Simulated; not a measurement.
Task: The einsteinium ion Es3+, configuration [Rn] 5f10. All-electron calculation, Dirac Kohn-Sham, PBE, spin-unpolarised, spherical densities, finite nucleus; open shells are shared between the two j in proportion to 2j + 1; Fermi nuclear charge, rms radius 5.85 fm (estimated from 0.836 A^(1/3) + 0.57 fm). Program: a radial shooting solver on a logarithmic mesh with Libxc functionals.

Spin-orbit splittings of the eigenvalues, e(l+1/2) - e(l-1/2), with zeta = 2 splitting/(2l+1) and mean radii in bohr:

shell  occ.  splitting (eV)  zeta (eV)  <r> j=l-1/2  <r> j=l+1/2
2p        6            5549       3699      0.04025      0.05148
3p        6            1303      868.6       0.1229       0.1430
3d       10           252.3      100.9       0.1227       0.1285
4p        6           352.1      234.7       0.2809       0.3193
4d       10           62.87      25.15       0.3132       0.3243
4f       14           17.35      4.957       0.3076       0.3129
5p        6           90.38      60.25       0.5962       0.6770
5d       10           13.44      5.376       0.7414       0.7690
5f       10           1.909     0.5454        1.078        1.110
6p        6               ?          ?        1.399        1.642

Estimate the 6p splitting.

Result: 14.75 eV (zeta = 9.832 eV).

Timing: the run behind this needed 0.18 s on one thread (processor not recorded).
